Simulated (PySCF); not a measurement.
Screening by computed properties: pick the candidate that meets the target.

Each SMILES stands for a single optimised conformer of the isolated species, non-relativistic unless stated; the electronic structure was computed with PySCF and density fitting.

Dipoles, sizes and rotational constants follow the conformer. The torsions of the flexible species, by atom-mapped SMILES:
- `[CH3:1][CH2:2][CH2:3][S:4](=[O:5])(=[O:6])[Cl:7]`: C1–C2–C3–S4 76°, C2–C3–S4–O5 176°
- `[CH:1]#[C:2][CH2:3][n:4]1[cH:5][p:6][cH:7][c:8]1[CH3:9]`: C2–C3–N4–C5 102°
- `[CH:1]#[C:2][C:3]([CH3:4])([CH3:5])[NH2:6]`: H–N6–C3–C2 -60°, H–N6–C3–C2 60°
- `[CH2:1]=[C:2]=[CH:3][c:4]1[cH:5][cH:6][cH:7][cH:8][n:9]1`: C2–C3–C4–C5 0°
- `[CH3:1][CH2:2][C@@H:3]([CH3:4])[C:5]#[N:6]`: C1–C2–C3–C4 174°
- `[CH:1]#[C:2]/[CH:3]=[CH:4]/[n:5]1[cH:6][cH:7][cH:8][cH:9]1`: C3–C4–N5–C6 180°

Question: Wanted: HOMO–LUMO gap between 5.6 eV and 6 eV (B3LYP/def2-SVPD) and electronic spatial extent ⟨r²⟩ about the centre of nuclear charge below 1500 bohr² (B3LYP/def2-SVPD), at GFN2-xTB geometries. Which candidate meets both?
A. `CCCS(=O)(=O)Cl`
B. `N#C[C@@H](CC)C`
C. `C#CCn1cpcc1C`
D. `C#C/C=C/n1cccc1`
E. `c1cc(c(C)cc1)C#N`
F. `C#CC(C)(C)N`
G. `C=C=Cc1ccccn1`

Answer: E. Computed values:
| species | HOMO–LUMO gap | electronic spatial extent ⟨r²⟩ about the centre of nuclear charge |
| --- | --- | --- |
| C#C/C=C/n1cccc1 | 4.75 eV | 1539 bohr² |
| C=C=Cc1ccccn1 | 5.21 eV | 1309 bohr² |
| C#CCn1cpcc1C | 5.49 eV | 1405 bohr² |
| c1cc(c(C)cc1)C#N | 5.68 eV | 1125 bohr² |
| CCCS(=O)(=O)Cl | 6.93 eV | 1063 bohr² |
| C#CC(C)(C)N | 7.17 eV | 599 bohr² |
| N#C[C@@H](CC)C | 9.03 eV | 663 bohr² |

Question: Wanted: HOMO energy between -8 eV and -6.3 eV (B3LYP/def2-SVPD) and dipole moment below 1 D (B3LYP/def2-SVPD), at GFN2-xTB geometries. Which candidate meets both?
A. `c1cc(ncc1)C=C=C`
B. `C#CC(C)(C)N`
C. `Cc1ccccc1C#N`
D. `CC[C@@H](C)C#N`
E. `C#CCn1cpcc1C`

Answer: B. Computed values:
```csv
species,HOMO energy,dipole moment
CC[C@@H](C)C#N,-9.00 eV,4.06 D
Cc1ccccc1C#N,-7.41 eV,4.36 D
C#CC(C)(C)N,-6.86 eV,0.52 D
c1cc(ncc1)C=C=C,-6.60 eV,2.11 D
C#CCn1cpcc1C,-5.91 eV,3.66 D
```

Question: Wanted: lowest singlet excitation between 5.3 eV and 7 eV (TDDFT B3LYP/def2-SVPD) and smallest rotational constant above 1.6 GHz (GFN2-xTB), at GFN2-xTB geometries. Which candidate meets both?
A. `CCCS(=O)(=O)Cl`
B. `CC1=CC=CC=C1C#N`
C. `CC[C@@H](C)C#N`
D. `C#C/C=C/N1C=CC=C1`
E. `C#CC(C)(C)N`

Answer: E. Computed values:
```csv
species,lowest singlet excitation,smallest rotational constant
C#C/C=C/N1C=CC=C1,4.28 eV,0.700 GHz
CC1=CC=CC=C1C#N,4.99 eV,1.010 GHz
CCCS(=O)(=O)Cl,5.69 eV,1.244 GHz
C#CC(C)(C)N,6.18 eV,2.734 GHz
CC[C@@H](C)C#N,7.74 eV,1.960 GHz
```

Question: Wanted: lowest triplet excitation (Tamm–Dancoff) below 3.2 eV (TDA B3LYP/def2-SVPD) and static isotropic polarisability above 111 au (B3LYP/def2-SVPD), at GFN2-xTB geometries. Which candidate meets both?
A. `N#C[C@@H](CC)C`
B. `C=C=Cc1ccccn1`
C. `C#CCn1cpcc1C`
D. `CCCS(=O)(=O)Cl`
E. `C#C/C=C/n1cccc1`
F. `C#CC(C)(C)N`
G. `c1cc(c(C)cc1)C#N`

Answer: E. Computed values:
```csv
species,lowest triplet excitation (Tamm–Dancoff),static isotropic polarisability
C#C/C=C/n1cccc1,3.00 eV,112.6 au
C=C=Cc1ccccn1,3.37 eV,107.0 au
C#CCn1cpcc1C,3.51 eV,110.3 au
c1cc(c(C)cc1)C#N,3.76 eV,96.2 au
CCCS(=O)(=O)Cl,5.11 eV,77.8 au
C#CC(C)(C)N,5.46 eV,68.7 au
N#C[C@@H](CC)C,6.54 eV,64.0 au
```

Cost: 7 timed runs behind this (TDDFT B3LYP/def2-SVPD; inputs of 14 to 17 atoms) took 21 s to 1.7 min of wall time each (median 41 s), on one thread of various Arm Neoverse and Intel Xeon processors (where recorded). Some hosts were shared, so the times are rough.
